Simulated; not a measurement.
Results at the PBE0-D4/def2-TZVP geometry: size of the dipole moment (B3LYP/def2-TZVPP) 0.74 D; HOMO–LUMO gap (PBE/def2-TZVPP) 2.86 eV; HOMO energy (B3LYP/def2-TZVPP) -6.51 eV.

Each molecule was computed in one conformer, which needn't be the lowest.

Question: Which molecule gave them?
A. `BO[SiH2]S`
B. `CB/C=C/Cl`
C. `[CH3][Zn][BH]F`
D. `[SiH3][Si]1(Cl)CN1`

Answer: C. The others give `CB/C=C/Cl`: 0.79, 3.95, -7.66; `BO[SiH2]S`: 0.85, 4.90, -7.64; `[SiH3][Si]1(Cl)CN1`: 0.40, 4.25, -6.67.

B3LYP here is the variant with VWN-RPA as its local correlation; programs differ in this.

Wall times of runs on species here: PBE0-D4/def2-TZVP vibrational analysis (2 runs), 66 s to 2.5 min each. They ran on 2 to 4 threads of Intel Xeon Platinum 8175M or Intel Xeon Platinum 8488C. Shared hosts; development build.
